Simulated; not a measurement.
Polarisability of the fluorine ion F3+, [He] 2s2 2p2, at imaginary frequency. Calculated with a radial shooting solver on a logarithmic mesh with Libxc functionals: non-relativistic Kohn-Sham, exchange-only LDA, spin-polarised, spherical densities, point nucleus; open shells are filled with parallel spins first. Response by self-consistent Sternheimer equations with the Hartree and adiabatic exchange-only LDA kernel.

w (hartree),alpha1(iw) (bohr^3)
0.00266,0.9623
0.0143,0.9621
0.0360,0.9609
0.0697,0.9569
0.118,0.9469
0.186,0.9256
0.280,0.8848
0.413,0.8151
0.605,0.7116
0.892,0.5806
1.35,0.4382
2.12,0.2962
3.59,0.1639
6.94,0.06336
17.5,0.01327

Static values: alpha1 = 0.9623 bohr^3 (0.1426 angstrom^3; uncoupled 1.369). C6 = 0.8718, triple-dipole C9 = 0.5662 atomic units. One-pole (London) frequency 4 C6 / (3 alpha1^2) = 1.255 hartree, against 2.709 for minus the highest occupied eigenvalue. The dipole shielding factor is 0.667, as the force sum rule N/Z = 0.667 demands.

Timing: the run behind this needed 0.17 s (wall time) on one thread (processor not recorded).
